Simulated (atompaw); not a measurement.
## promethium (Pm) PAW (atompaw): all-electron and pseudo phase curves

Pm (Z = 61), PAW, made with atompaw 4.2.0.5 (PBE, scalar-relativistic). Core [Kr] 4d10, reference 4f5 5s2 5p6 5d0 6s1.75 6p0.25. Waves: 5s (bound): rc 1.85 bohr; 6s (bound): rc 1.95 bohr; 5p (bound): rc 2.15 bohr; 6p (bound): rc 2.60 bohr; 5d (bound, empty): rc 3.00 bohr; 5d channel at 0.55 Ry: rc 3.00 bohr; 4f (bound): rc 1.35 bohr; 4f channel at 1 Ry: rc 1.35 bohr. Local part: troulliermartins scheme with l = 4 at -0.5 Ry, radius 2.70 bohr. Core correction: smooth core density matched at 2.65 bohr. Augmentation charge: sinc compensation charge, radius 2.40 bohr; PAW radius 3.00 bohr; waves and projectors: custom polynom2 7 10 vanderbiltortho.

The phase is arctan(r·u′/u) with u = r·R(r), unwrapped; energies in Ry, scanned from -5 to 5 Ry. A pole is an energy at which the radial function vanishes at the test radius. The pseudo phase is shifted by a multiple of π to meet the all-electron one at the reference energy, and phase errors are pseudo minus all-electron; the curves can meet again beyond the range given. Levels narrower than the energy grid can be missing from the lists of poles.

```json
{"channel": "s", "radius (bohr)": "3.02", "reference energy (Ry)": "-0.27", "poles, all-electron": "-3.04, 2.52", "poles, pseudo": "-3.04, 2.47", "unbroken range about the reference energy with phases within 0.05 rad": "below 4.1", "phase error 1 Ry above the reference energy (rad)": "-0.001"}
{"channel": "p", "radius (bohr)": "3.02", "reference energy (Ry)": "-0.10", "poles, all-electron": "-1.52, 3.76", "poles, pseudo": "-1.52, 2.75", "unbroken range about the reference energy with phases within 0.05 rad": "below 0.8", "phase error 1 Ry above the reference energy (rad)": "-0.072"}
{"channel": "d", "radius (bohr)": "3.02", "reference energy (Ry)": "-0.15", "poles, all-electron": "0.65", "poles, pseudo": "0.65", "unbroken range about the reference energy with phases within 0.05 rad": "the whole range", "phase error 1 Ry above the reference energy (rad)": "+0.000"}
{"channel": "f", "radius (bohr)": "3.02", "reference energy (Ry)": "-0.18", "poles, all-electron": "-0.13, 3.29", "poles, pseudo": "-0.13, 3.36", "unbroken range about the reference energy with phases within 0.05 rad": "below 4.6", "phase error 1 Ry above the reference energy (rad)": "+0.000"}
```

Phases in the d channel:

| E (Ry) | all-electron | pseudo |
| --- | --- | --- |
| -5.00 | 1.419 | 1.419 |
| -4.76 | 1.415 | 1.415 |
| -4.52 | 1.411 | 1.411 |
| -4.28 | 1.406 | 1.406 |
| -4.04 | 1.401 | 1.401 |
| -3.80 | 1.395 | 1.395 |
| -3.56 | 1.388 | 1.389 |
| -3.32 | 1.381 | 1.381 |
| -3.08 | 1.373 | 1.373 |
| -2.84 | 1.364 | 1.364 |
| -2.60 | 1.353 | 1.353 |
| -2.36 | 1.340 | 1.340 |
| -2.12 | 1.325 | 1.325 |
| -1.88 | 1.305 | 1.305 |
| -1.64 | 1.281 | 1.281 |
| -1.40 | 1.247 | 1.248 |
| -1.16 | 1.200 | 1.200 |
| -0.92 | 1.123 | 1.123 |
| -0.68 | 0.981 | 0.981 |
| -0.44 | 0.633 | 0.633 |
| -0.20 | -0.321 | -0.321 |
| 0.04 | -1.119 | -1.119 |
| 0.28 | -1.398 | -1.398 |
| 0.52 | -1.526 | -1.526 |
| 0.76 | -1.604 | -1.604 |
| 1.00 | -1.662 | -1.662 |
| 1.24 | -1.712 | -1.712 |
| 1.48 | -1.763 | -1.763 |
| 1.72 | -1.821 | -1.821 |
| 1.96 | -1.895 | -1.895 |
| 2.20 | -2.003 | -2.001 |
| 2.44 | -2.184 | -2.179 |
| 2.68 | -2.536 | -2.524 |
| 2.92 | -3.191 | -3.169 |
| 3.16 | -3.837 | -3.820 |
| 3.40 | -4.177 | -4.169 |
| 3.64 | -4.351 | -4.346 |
| 3.88 | -4.452 | -4.449 |
| 4.12 | -4.517 | -4.516 |
| 4.36 | -4.564 | -4.564 |
| 4.60 | -4.599 | -4.600 |
| 4.84 | -4.628 | -4.629 |

The atompaw run behind this took 12 s of wall time on one thread (processor not recorded).
